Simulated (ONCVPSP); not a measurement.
Am: one change to an ONCV potential, before and after

* Element: Am (Z = 95)
* Generator: ONCVPSP 4.0.1
* Type: optimised norm-conserving Vanderbilt (ONCV)
* Functional: PBEsol
* Relativity: scalar-relativistic
* Frozen core: [Xe] 4f14 5d10
* Valence charge: 17
* Reference configuration: 5f7 6s2 6p6 7s2
* Partial waves: 6s+7s: rc 2.35 bohr, ncon 5, nbas 9, qcut 4.8 1/bohr, 2 projectors; 6p: rc 1.60 bohr, ncon 4, nbas 8, qcut 5.6 1/bohr, 2 projectors, debl 2.7 Ha; d scattering state at 0.46 Ha: rc 2.55 bohr, ncon 4, nbas 7, qcut 4.1 1/bohr, 3 projectors, debl 2.1 Ha; 5f: rc 1.40 bohr, ncon 5, nbas 10, qcut 12.6 1/bohr, 2 projectors, debl 0.5 Ha
* Local potential: polynomial inside 1.05 bohr (lpopt 5, dvloc0 3 Ha)
* Core correction: Teter function fitted to the true core (icmod 2), fcfact 0.7

In the d channel the program set the typed energies aside and used 0.050, 2.150, 4.250 Ha.

All-electron outer shells of the reference configuration (PBEsol, scalar-relativistic, ld1.x):

| shell | level (eV) | outermost node (bohr) | outermost maximum (bohr) |
| --- | --- | --- | --- |
| 6s | -50.89 | 0.73 | 1.26 |
| 6p | -22.90 | 0.83 | 1.52 |
| 7s | -3.91 | 1.66 | 3.43 |
| 5f | -2.56 | 0.41 | 0.96 |

Change: p: qcut 3.7.

Cutoffs: the cutoffs (Ha) at which the residual kinetic energy of the hardest occupied pseudo-wave falls to 1 and 0.1 mHa per electron; they do not see the model core or the augmentation charge, which bear on the density cutoff. Errors are all-electron minus pseudo energies relative to the spin-unpolarised reference configuration.

**Question.** How do hardness, ghosts and transferability respond?

**Answer.** The potential gets harder (60 Ha and 68 Ha → 68 Ha and 81 Ha); the bound ghosts move from p, s to s; the lowest positive-energy flag moves from d at 164.6 eV to p at 7.4 eV; the errors of the 3 common tests hardly move.

| quantity | base | changed |
| --- | --- | --- |
| cutoff, loose | 60 Ha | 68 Ha |
| cutoff, tight | 68 Ha | 81 Ha |
| loose cutoff by channel | s 9.6 Ha, p 16 Ha, f 60 Ha | s 9.6 Ha, p 68 Ha, f 60 Ha |
| bound ghosts | s, p | s |
| GHOST(+) flags under 300 eV | d at 164.6 eV | p at 7.4 eV, d at 164.6 eV |
| tests with a reliable result | 3 of 4 | 3 of 4 |
| error for 5f7 6s2 6p6 7s1, meV [ΔE 6.42 eV] | -4.6 | -4.6 |
| error for 5f7 6s2 6p6 7s0, meV [ΔE 18.22 eV] | -12 | -12 |
| error for 5f7 6s1 6p6 7s2, meV [ΔE 56.11 eV] | -120 | -117 |
| s: phases at 2.38 bohr within 0.05 rad from the reference energy up to (Ha; the scan ends near 5) | 4.3 | 4.3 |
| p: phases at 1.62 bohr within 0.05 rad from the reference energy up to (Ha; the scan ends near 5) | -0.5 | 0.3 |
| d: phases at 2.59 bohr within 0.05 rad from the reference energy up to (Ha; the scan ends near 5) | to the end of the scan | to the end of the scan |
| f: phases at 1.42 bohr within 0.05 rad from the reference energy up to (Ha; the scan ends near 5) | to the end of the scan | to the end of the scan |
| rms error of d²Exc/dni dnj with the model core, mHa | 1.07 | 1.06 |

 A true bound ghost makes a file unfit for plane-wave use even where its test errors are small: the radial tests pick states by their node count and pass the ghost by.

The phases are scanned on a grid, which can step over a narrow ghost, so a range of agreement may be shorter than given.

Of two timed runs behind this, the shorter took 7.1 s of wall time and the longer 7.6 s, on one thread (processor not recorded).
